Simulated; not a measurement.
All-electron atom: Lr LXI in [Kr] 4d7.

Calculated with a radial shooting solver on a logarithmic mesh with Libxc functionals: non-relativistic Kohn-Sham, LDA (Slater exchange, Perdew-Wang correlation), spin-unpolarised, spherical densities, point nucleus; relativity is left out, which matters for an element this heavy.

Energy parts (eV):
| part | energy |
|---|---|
| total | -836247.02 |
| kinetic | 836128.48 |
| electron-nucleus | -1823269.87 |
| Hartree | 160969.88 |
| exchange-correlation | -10075.51 |

Orbitals (lengths in bohr, moments of r in powers of bohr; <r^-3> diverges for s and p1/2; r(max) is where P^2 peaks; r(90%) holds 90 % of the orbital's charge):
orbital  occ.  eigenvalue (eV)  r(90%)  <r^-3>       <r^4>    r(max)
1s          2        -130283.2  0.0261       -   2.081e-07  0.009749
2s          2        -25859.77  0.0935       -  0.00003184   0.05257
2p          6        -25219.26  0.0829   40050  0.00001959   0.04062
3s          2        -9100.403   0.216       -   0.0009263    0.1402
3p          6        -8791.483   0.208    9584   0.0007893    0.1309
3d         10        -8220.701   0.185    1758   0.0004857    0.1015
4s          2        -4369.944   0.407       -     0.01213    0.2871
4p          6        -4224.748   0.404    3230     0.01164    0.2813
4d          7        -3964.212   0.393   575.9     0.01018    0.2642
5s          0        -2563.143   0.668       -     0.09072    0.5014
5p          0        -2490.131   0.670    1432     0.09124    0.5003

The highest occupied level is 4d at -3964.2 eV. Summed over all electrons, <r^2> = 1.708 bohr^2, which gives a Langevin (diamagnetic) susceptibility term of -1.35 x 10^-6 cm^3/mol. For comparison, the ionisation energy in NIST's Atomic Spectra Database is 3996 eV (theoretical). In exact Kohn-Sham theory the highest level is minus the ionisation energy, but local and semilocal functionals leave it too shallow, through self-interaction and a potential that decays too fast; potentials with the right tail come closer. The density falls to 0.001 e/bohr^3 at r = 0.78 bohr.

Beside tabulated values, note that spin-unpolarised runs miss the spin-polarisation part of the exchange energy of open shells.

Run time: the run behind this took 0.07 s (wall time) on one thread (processor not recorded).
